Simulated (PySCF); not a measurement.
**NMR problem set**

Fast rotation and ring inversion assumed for equivalent nuclei, in vacuum, relativity neglected, one conformer. Coordinates at the GFN2-xTB level; σ from GIAO-PBE0/pcSseg-1; PySCF 2.14.0 with density-fitted response routines.

References, each an isolated molecule treated in the same way: 1H (31.72 ppm) and 13C (186.93 ppm) vs TMS. Splittings of carbon signals by F and P are missing where no couplings were computed. Where no couplings were computed, multiplicities follow the n + 1 count of equivalent neighbours, and m marks all less simple cases (inequivalent or close neighbours, rings, F or P nearby). Shifts are as computed. Against solution values, carbons near 30 ppm lie about +3 ppm off and those near 130 ppm about +5 ppm. Of 1211 compounds with measured shifts, 218 miss one by over three times the rms of a fit or turn the order of signals round; such compounds aren't used in these exercises.

(1) C6H8F2O. 1H NMR (500 MHz, computed): δ 6.47 (m, 1H), 4.40 (m, 1H), 4.07 (s, 2H), 1.62 (m, 2H), 1.61 (m, 2H). 13C{1H} NMR (computed): δ 123.0 (CH), 79.7 (CH), 69.3 (CH2), 52.5 (C), 42.8 (CH2). Give a structure.

(2) C6H5FNP. 1H NMR (500 MHz, computed): δ 7.12 (m, 1H), 6.92 (m, 1H), 4.81 (d, 2H), 1.85 (t, 1H). 13C{1H} NMR (computed): δ 192.7, 129.5, 124.5, 83.0, 81.7, 36.6. Give a structure.

(3) C5H3FNP3. 1H NMR (600 MHz, computed): δ 3.59 (m, 3H). 13C{1H} NMR (computed): δ 255.0, 220.7, 176.5, 125.4, 31.8. Give a structure.

Answers

(1) `InChI=1S/C6H8F2O/c7-5(8)6-1-4(2-6)9-3-6/h4-5H,1-3H2/t4-,6-`. The formula gives 2 degrees of unsaturation (2 rings in the answer). 5 carbon signals for 6 carbons: some carbons are equivalent by symmetry or fast rotation. Carbon types of the structure: 1 × C, 2 × CH, 3 × CH2, which accounts for all hydrogens. δC 123.0: sp3 CH bonded to 2 F; 2 electronegative neighbours deshield it. δC 79.7: sp3 CH bonded to O; pulled downfield by the heteroatom. δC 69.3: sp3 CH2 bonded to O; pulled downfield by the heteroatom. δC 52.5: quaternary sp3 carbon in a ring; saturated and bonded to C and H only.

This is the structure that produced the data.

(2) SMILES C#CCn1ccpc1F. 6 carbon signals for 6 carbons: no two carbons are equivalent. Carbon types of the structure: 2 × C, 3 × CH, 1 × CH2, which accounts for all hydrogens. δC 192.7: aromatic carbon bearing fluorine; σ withdrawal by the attached heteroatom moves it downfield of the ring CH carbons. δC 129.5: aromatic CH; the aromatic region. δC 83.0: alkyne carbon; the triple bond shields along its axis, which puts it between sp3 and sp2 carbons. δC 81.7: terminal alkyne carbon; sp carbons lie upfield of alkene carbons because the cylindrical π system leaves one tensor component strongly shielded.

The shifts were computed for this structure.

(3) SMILES Cc1pc(F)pc(C#N)p1. 5 carbon signals for 5 carbons: no two carbons are equivalent. Carbon types of the structure: 4 × C, 1 × CH3, which accounts for all hydrogens. δC 255.0: aromatic carbon bearing fluorine; an ipso carbon deshielded by its heteroatom. δC 220.7, 176.5: substituted aromatic carbon. δC 125.4: nitrile carbon; typical of a nitrile. δC 31.8: methyl carbon on an aromatic ring; a saturated carbon with 1 carbon neighbour and no heteroatom attached.

The data come from this structure; uniqueness wasn't tested.

Timing: 3 timed runs behind this (PBE0/pcSseg-1 NMR shielding; inputs of 13 to 17 atoms) took 53 s to 2.1 min of wall time each, on one thread of Arm Neoverse N1 or Arm Neoverse V1 (where recorded). Some hosts were shared with other jobs, which can slow a run.
